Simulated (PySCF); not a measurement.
## Successive ionisation energies of lawrencium

Calculated with PySCF 2.14, two-component X2C-1e (Gaussian nucleus, no Breit or QED terms), each ion in its own even-tempered basis; GMP2 freezes the deep shells of the larger ions and drops the highest virtual spinors; eV.

```csv
ion,configuration,GHF (screened spin-orbit),GMP2 (screened spin-orbit),NIST,kind
Lr⁵⁷⁺,[Kr] 4d10,3739.0,3739.4,3741 ± 6,theoretical
Lr⁵⁸⁺,[Kr] 4d9,3820.7,3821.2,3821 ± 6,theoretical
Lr⁵⁹⁺,[Kr] 4d8,3904.2,3904.5,3906 ± 7,theoretical
Lr⁶⁰⁺,[Kr] 4d7,3995.6,3995.4,3996 ± 10,theoretical
Lr⁶¹⁺,[Kr] 4d6,4080.0,4079.6,4082 ± 12,theoretical
Lr⁶²⁺,[Kr] 4d5,4163.2,4162.9,4165 ± 15,theoretical
Lr⁶³⁺,[Kr] 4d4,4361.4,4361.9,4360 ± 19,theoretical
Lr⁶⁴⁺,[Kr] 4d3,4447.0,4447.4,4448 ± 24,theoretical
Lr⁶⁵⁺,[Kr] 4d2,4540.5,4540.4,4540 ± 30,theoretical
Lr⁶⁶⁺,[Kr] 4d1,4627.7,4627.6,4630 ± 40,theoretical
Lr⁶⁷⁺,[Kr],4976.2,4977.7,4990 ± 40,theoretical
Lr⁶⁸⁺,[Ar] 3d10 4s2 4p5,5063.4,5064.8,5070 ± 50,theoretical
```
